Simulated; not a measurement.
Values are calculated unless marked as measured or tabulated.
The francium ion Fr2+, 85 electrons, occupied as [Hg] 6p5.

Code: a radial shooting solver on a logarithmic mesh with Libxc functionals. Model: Dirac Kohn-Sham, PW91, spin-unpolarised, spherical densities, point nucleus; open shells are shared between the two j in proportion to 2j + 1.

Energy parts (hartree):
part                       energy
total                 -24329.8791
kinetic                29032.2314
electron-nucleus      -62098.5855
Hartree                 9171.1271
exchange-correlation    -434.6521

Orbitals (lengths in bohr, moments of r in powers of bohr; r(90%) holds 90 % of the orbital's charge):
orbital     occ.  eigenvalue (hartree)  r(90%)
1s1/2          2             -3720.330  0.0272
2s1/2          2             -680.3696  0.0968
2p1/2          2             -654.7398  0.0843
2p3/2          4             -547.7643  0.0969
3s1/2          2             -168.2370   0.236
3p1/2          2             -156.6397   0.227
3p3/2          4             -132.3651   0.251
3d3/2          4             -113.6781   0.226
3d5/2          6             -108.6224   0.233
4s1/2          2             -41.14394   0.502
4p1/2          2             -36.01860   0.507
4p3/2          4             -29.87686   0.557
4d3/2          4             -21.62212   0.572
4d5/2          6             -20.48008   0.587
4f5/2          6              -9.68898   0.618
4f7/2          8              -9.40891   0.626
5s1/2          2              -8.71213    1.06
5p1/2          2              -6.83181    1.13
5p3/2          4              -5.51438    1.25
5d3/2          4              -2.80701    1.49
5d5/2          6              -2.62387    1.54
6s1/2          2              -1.60755    2.48
6p1/2    1.66667              -1.12348    2.86
6p3/2    3.33333              -0.93727    3.21
7s1/2          0              -0.45119    5.68
5f5/2          0              -0.26127    4.89
5f7/2          0              -0.25526    5.03

The highest occupied level is 6p3/2 at -25.504 eV. Summed over all electrons, <r^2> = 56.99 bohr^2, which gives a Langevin (diamagnetic) susceptibility term of -45.1 x 10^-6 cm^3/mol.

Run on one thread of a shared host, so times are rough (Arm Neoverse V2): 0.2 s of CPU time, 0.2 s wall, 15 iterations on 2626 mesh points.
